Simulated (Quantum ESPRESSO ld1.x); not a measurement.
Species: the plutonium ion Pu+. Configuration: [Rn] 5f6 7s1. Method: Dirac Kohn-Sham, PBEsol, spin-unpolarised, spherical densities, point nucleus; open shells fill j = l - 1/2 first; computed with ld1.x of Quantum ESPRESSO 7.5.

Spin-orbit splittings of the eigenvalues, e(l+1/2) - e(l-1/2), with zeta = 2 splitting/(2l+1) and mean radii in bohr:

shell,occ.,splitting (eV),zeta (eV),<r> j=l-1/2,<r> j=l+1/2
2p,6,4263,2842,0.04413,0.05464
3p,6,987.8,658.6,0.1337,0.1525
3d,10,197.9,79.15,0.1313,0.1369
4p,6,260.4,173.6,0.3070,0.3441
4d,10,47.53,19.01,0.3399,0.3509
4f,14,12.62,3.605,0.3380,0.3434
5p,6,63.33,42.22,0.6641,0.7440
5d,10,9.389,3.756,0.8290,0.8574
5f,6,1.003,0.2867,1.403,1.464
6p,6,9.849,6.566,1.596,1.854
6d,0,0.5380,0.2152,2.988,3.159
7p,0,0.9248,0.6165,4.665,5.315

Cost: the run behind this needed 1.1 s (wall time) on one thread of Intel Xeon at 2.6 GHz. The host was shared, so the time is rough.
